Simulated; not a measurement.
The numbers below are computed, except where a source is named.
Species: Cu3+. Configuration: [Ar] 3d8.

Level of theory: Dirac Kohn-Sham, PBE, spin-unpolarised, spherical densities, finite nucleus; open shells are shared between the two j in proportion to 2j + 1; Fermi nuclear charge, rms radius 3.8823 fm (a radial shooting solver on a logarithmic mesh with Libxc functionals).

Energy parts (hartree):
total: -1652.37695
kinetic: 1681.13831
electron-nucleus: -3939.40445
Hartree: 672.14720
exchange-correlation: -66.25802

Orbitals (lengths in bohr, moments of r in powers of bohr; <r^-3> diverges for s and p1/2):
orbital  occ.  eigenvalue (hartree)      <r>  <r^-3>  small-component weight
1s1/2       2             -326.9028  0.05213       -                1.09e-02
2s1/2       2             -40.76876   0.2350       -                2.07e-03
2p1/2       2             -35.92592   0.2042       -                2.05e-03
2p3/2       4             -35.17296   0.2075   684.9                2.02e-03
3s1/2       2              -5.90380   0.7052       -                4.63e-04
3p1/2       2              -4.39391   0.7298       -                4.18e-04
3p3/2       4              -4.29637   0.7397   89.38                4.09e-04
3d3/2     3.2              -1.80458   0.8537   9.220                2.95e-04
3d5/2     4.8              -1.79250   0.8582   9.012                2.92e-04

The highest occupied level is 3d5/2 at -48.776 eV. Summed over all electrons, <r^2> = 12.90 bohr^2, which gives a Langevin (diamagnetic) susceptibility term of -10.2 x 10^-6 cm^3/mol. For comparison, the ionisation energy in NIST's Atomic Spectra Database is 57.38 eV (semi-empirical). In exact Kohn-Sham theory the highest level is minus the ionisation energy, but local and semilocal functionals leave it too shallow, through self-interaction and a potential that decays too fast; potentials with the right tail come closer. The electron density at the nucleus is 2.22e+04 e/bohr^3.

Beside tabulated values, note that spin-unpolarised runs miss the spin-polarisation part of the exchange energy of open shells.

Run time: the calculation behind this took 0.11 s of wall time on one thread of Arm Neoverse N1. The host was shared with other jobs.
